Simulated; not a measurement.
Compare A (`C=C[SiH](O)O`) with its isomer B (`CO[Si]OC`).

Isolated molecules relaxed with PBE0-D4/def2-TZVP; ΔE leaves out vibrations. CBS: MP2 limit from def2 TZ/QZ plus the TZ coupled-cluster correction, frozen cores. Functionals use def2-TZVPP. B3LYP here is the variant with VWN-RPA as its local correlation; programs differ in this. One conformer a species, not always the lowest.

Problem. Which is lower in electronic energy at CCSD(T)/CBS, and by how much? (An estimate is asked.)

Solution. Computed: A, by 38.3 kcal/mol.

Problem. Give E(B) − E(A) in kcal/mol with PBE-D4, B3LYP-D4, LDA (SPW92), CCSD/def2-TZVPP, ωB97M-V, CCSD(T)/def2-SVP, B3LYP. (Estimate.)

Solution. Computed: PBE-D4 31.0, B3LYP-D4 32.4, LDA (SPW92) 29.8, CCSD/def2-TZVPP 36.7, ωB97M-V 33.5, CCSD(T)/def2-SVP 29.3, B3LYP 32.5. None reverses the order clearly.

Problem. Does the order hold for the free energy at 298.15 K (harmonic terms from PBE0-D4)? (Best estimate.)

Solution. Computed: Yes: G(B) − G(A) = +40.4 kcal/mol, for one conformer each.

Largest T1 diagnostic: 0.014.

At CCSD(T), def2-SVP lies −9.1 kcal/mol from the extrapolated value and def2-TZVPP −1.6 kcal/mol. From r2SCAN to r2SCAN0 (25 % exact exchange), in def2-TZVPP and without D4, E(B) − E(A) moves by +0.9 kcal/mol.

Wall times of runs on species here (11 atoms): PBE-D4/def2-TZVPP single point (2 runs), 2.1 to 3.1 s each; CCSD(T)/def2-SVP single point (2 runs), 4.4 to 5 s each; wB97M-V/def2-TZVPP single point (2 runs), 9.5 to 11 s each; CCSD(T)/def2-TZVPP single point (2 runs), 2.3 to 2.7 min each. They ran on 4 threads of Arm Neoverse V2 (where recorded). Some hosts were shared, and the program was a development build.
